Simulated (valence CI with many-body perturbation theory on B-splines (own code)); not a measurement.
# Db LVII: E2, M1 decay

Method: valence CI with perturbative core correlation (CI+MBPT): three valence electrons over a frozen Dirac-Fock core [Kr] 4d10, radial functions for each j: 7 s, 7 p, 7 d, 7 f, 4 g, 2 h, with the one-electron correlation potential Σ1, the two-electron term Σ2, the three-electron term Σ3, Breit, model QED; selected CI, second order for the rest, scaled by the run's own slope (own B-spline code, finite nucleus).

The last digits are not significant, and no measured levels were compared; by estimate large intervals hold to a few tenths of a per cent, small ones and those within an open d or f shell to about a per cent. The list stops below the first excitations out of the core. The start configuration was taken from a lighter ion of the sequence.

Lines 1 to 50 of 120 in falling wavelength, among levels below 300.53 eV, chosen from the decays that carry over 1 % of a level's rate. Wavelengths and rates use the calculated energies. Electric multipoles are in the length gauge, E1 and E2 with the static RPA response of the core. Weak lines are less certain than strong ones. Lines between different terms over intervals too small for the method are left out, as are lines whose strength nearly cancels. The highest levels of a list are the least certain. Branching is blank where the lifetime is uncertain.

Levels are named by their leading jj configuration (3d3/2^4 stands for four electrons in 3d with j = 3/2), which in mixed levels can hold well under half, so a name can repeat and another be missing. Letters in brackets count levels of one name in rising energy.

| λ vac (nm) | Upper | Lower | Type | A (s⁻¹) | Branch % |
| --- | --- | --- | --- | --- | --- |
| 348.8 | (4f5/2^2 4f7/2) J=9/2 [b] | (4f5/2^2 4f7/2) J=11/2 [b] | M1 | 1.51e+02 | 1.9 |
| 297.2 | (4f5/2^2 4f7/2) J=15/2 | (4f5/2^2 4f7/2) J=13/2 | M1 | 2.75e+02 | 100.0 |
| 207.9 | (4f5/2^3) J=5/2 | (4f5/2^3) J=3/2 | M1 | 4.32e+01 | 93.1 |
| 191.5 | (4f5/2^2 4f7/2) J=9/2 [b] | (4f5/2^2 4f7/2) J=7/2 [b] | M1 | 1.52e+03 | 19.2 |
| 176.5 | (4f5/2^2 4f7/2) J=3/2 [b] | (4f5/2^2 4f7/2) J=3/2 [a] | M1 | 1.40e+03 | 1.7 |
| 158.7 | (4f5/2^2 4f7/2) J=11/2 [b] | (4f5/2^2 4f7/2) J=13/2 | M1 | 3.84e+02 | 3.2 |
| 154.6 | (4f5/2^2 4f7/2) J=13/2 | (4f5/2^2 4f7/2) J=11/2 [a] | M1 | 3.40e+03 | 99.5 |
| 142.8 | (4f5/2 4f7/2^2) J=17/2 | (4f5/2 4f7/2^2) J=15/2 | M1 | 1.73e+03 | 1.2 |
| 142.2 | (4f5/2 4f7/2^2) J=7/2 [c] | (4f5/2 4f7/2^2) J=5/2 [b] | M1 | 2.28e+03 | 1.1 |
| 110.7 | (4f5/2^2 4f7/2) J=11/2 [b] | (4f5/2^2 4f7/2) J=9/2 [a] | M1 | 1.00e+03 | 8.4 |
| 91.03 | (4f5/2 4f7/2^2) J=13/2 [b] | (4f5/2 4f7/2^2) J=13/2 [a] | M1 | 1.61e+03 | 1.0 |
| 89.48 | (4f5/2^2 4f7/2) J=7/2 [c] | (4f5/2^2 4f7/2) J=9/2 [b] | M1 | 2.17e+03 | 3.5 |
| 84.04 | (4f5/2^2 4f7/2) J=9/2 [b] | (4f5/2^2 4f7/2) J=9/2 [a] | M1 | 1.83e+03 | 23.2 |
| 82.24 | (4f5/2^3) J=5/2 | (4f5/2^3) J=9/2 | E2 | 3.15e+00 | 6.8 |
| 78.31 | (4f5/2^2 4f7/2) J=11/2 [b] | (4f5/2^2 4f7/2) J=11/2 [a] | M1 | 1.02e+03 | 8.6 |
| 76.85 | (4f5/2 4f7/2^2) J=9/2 [c] | (4f5/2 4f7/2^2) J=7/2 [a] | M1 | 2.66e+03 |  |
| 69.61 | (4f5/2^2 4f7/2) J=7/2 [c] | (4f5/2^2 4f7/2) J=5/2 [b] | M1 | 1.52e+04 | 24.7 |
| 65.37 | (4f5/2 4f7/2^2) J=7/2 [b] | (4f5/2^2 4f7/2) J=7/2 [c] | M1 | 4.06e+04 | 12.7 |
| 65.07 | (4f5/2 4f7/2^2) J=5/2 [c] | (4f5/2 4f7/2^2) J=5/2 [b] | M1 | 9.75e+03 |  |
| 64.09 | (4f5/2 4f7/2^2) J=7/2 [c] | (4f5/2 4f7/2^2) J=7/2 [a] | M1 | 6.42e+03 | 3.1 |
| 63.96 | (4f5/2^2 4f7/2) J=9/2 [b] | (4f5/2^2 4f7/2) J=11/2 [a] | M1 | 3.56e+02 | 4.5 |
| 61.25 | (4f7/2^3) J=15/2 | (4f5/2 4f7/2^2) J=17/2 | M1 | 6.42e+03 | 1.1 |
| 60.99 | (4f5/2^2 4f7/2) J=7/2 [c] | (4f5/2^2 4f7/2) J=7/2 [b] | M1 | 1.16e+03 | 1.9 |
| 60.02 | (4f5/2 4f7/2^2) J=5/2 [c] | (4f5/2 4f7/2^2) J=3/2 [b] | M1 | 2.71e+04 |  |
| 56.12 | (4f5/2 4f7/2^2) J=9/2 [c] | (4f5/2^2 4f7/2) J=7/2 [c] | M1 | 1.08e+04 |  |
| 55.77 | (4f5/2^2 4f7/2) J=5/2 [a] | (4f5/2^3) J=5/2 | M1 | 1.79e+04 | 8.8 |
| 54.91 | (4f5/2^2 4f7/2) J=3/2 [a] | (4f5/2^3) J=5/2 | M1 | 1.13e+04 | 5.9 |
| 54.71 | (4f5/2^2 4f7/2) J=7/2 [a] | (4f5/2^3) J=5/2 | M1 | 5.30e+03 | 8.9 |
| 53.74 | (4f5/2 4f7/2^2) J=11/2 [a] | (4f5/2^2 4f7/2) J=11/2 [b] | M1 | 1.40e+04 | 5.0 |
| 51.57 | (4f5/2 4f7/2^2) J=9/2 [b] | (4f5/2^2 4f7/2) J=9/2 [b] | M1 | 6.85e+04 | 16.3 |
| 50.38 | (4f5/2^2 4f7/2) J=7/2 [c] | (4f5/2^2 4f7/2) J=7/2 [a] | M1 | 2.11e+03 | 3.4 |
| 50.24 | (4f5/2 4f7/2^2) J=13/2 [a] | (4f5/2^2 4f7/2) J=13/2 | M1 | 5.12e+04 | 8.8 |
| 49.80 | (4f5/2 4f7/2^2) J=3/2 [a] | (4f5/2^2 4f7/2) J=3/2 [b] | M1 | 8.13e+03 | 1.8 |
| 49.52 | (4f5/2^2 4f7/2) J=7/2 [c] | (4f5/2^2 4f7/2) J=5/2 [a] | M1 | 1.51e+04 | 24.6 |
| 49.51 | (4f5/2 4f7/2^2) J=3/2 [a] | (4f5/2^2 4f7/2) J=5/2 [b] | M1 | 2.55e+04 | 5.7 |
| 49.00 | (4f5/2 4f7/2^2) J=7/2 [c] | (4f5/2^2 4f7/2) J=7/2 [c] | M1 | 4.52e+04 | 21.8 |
| 47.16 | (4f5/2 4f7/2^2) J=7/2 [a] | (4f5/2^2 4f7/2) J=7/2 [b] | M1 | 3.38e+04 | 7.8 |
| 47.13 | (4f5/2 4f7/2^2) J=11/2 [b] | (4f5/2^2 4f7/2) J=9/2 [b] | M1 | 5.06e+04 |  |
| 46.80 | (4f5/2 4f7/2^2) J=15/2 | (4f5/2^2 4f7/2) J=15/2 | M1 | 1.22e+05 |  |
| 46.02 | (4f5/2^2 4f7/2) J=7/2 [b] | (4f5/2^3) J=5/2 | M1 | 2.43e+05 | 97.6 |
| 44.81 | (4f5/2 4f7/2^2) J=5/2 [a] | (4f5/2^2 4f7/2) J=3/2 [b] | M1 | 2.81e+04 | 9.9 |
| 43.98 | (4f5/2^2 4f7/2) J=5/2 [a] | (4f5/2^3) J=3/2 | M1 | 1.86e+05 | 91.2 |
| 43.65 | (4f7/2^3) J=9/2 | (4f5/2 4f7/2^2) J=9/2 [b] | M1 | 3.26e+04 | 5.4 |
| 43.44 | (4f5/2^2 4f7/2) J=3/2 [a] | (4f5/2^3) J=3/2 | M1 | 1.80e+05 | 94.1 |
| 42.95 | (4f5/2 4f7/2^2) J=9/2 [a] | (4f5/2^2 4f7/2) J=7/2 [a] | M1 | 1.08e+05 | 22.2 |
| 42.87 | (4f7/2^3) J=15/2 | (4f5/2 4f7/2^2) J=15/2 | M1 | 1.57e+05 | 26.7 |
| 42.60 | (4f5/2^2 4f7/2) J=11/2 [a] | (4f5/2^3) J=9/2 | M1 | 3.70e+05 | 100.0 |
| 42.09 | (4f5/2^2 4f7/2) J=5/2 [b] | (4f5/2^3) J=5/2 | M1 | 1.41e+05 | 59.4 |
| 41.88 | (4f5/2^2 4f7/2) J=3/2 [b] | (4f5/2^3) J=5/2 | M1 | 7.99e+04 | 94.3 |
| 41.52 | (4f5/2 4f7/2^2) J=11/2 [b] | (4f5/2^2 4f7/2) J=11/2 [b] | M1 | 1.52e+05 |  |

Run time: the run behind this took 54 s of wall time on one thread of Intel Xeon at 2.3 GHz. The host was shared with other jobs, which can slow a run.
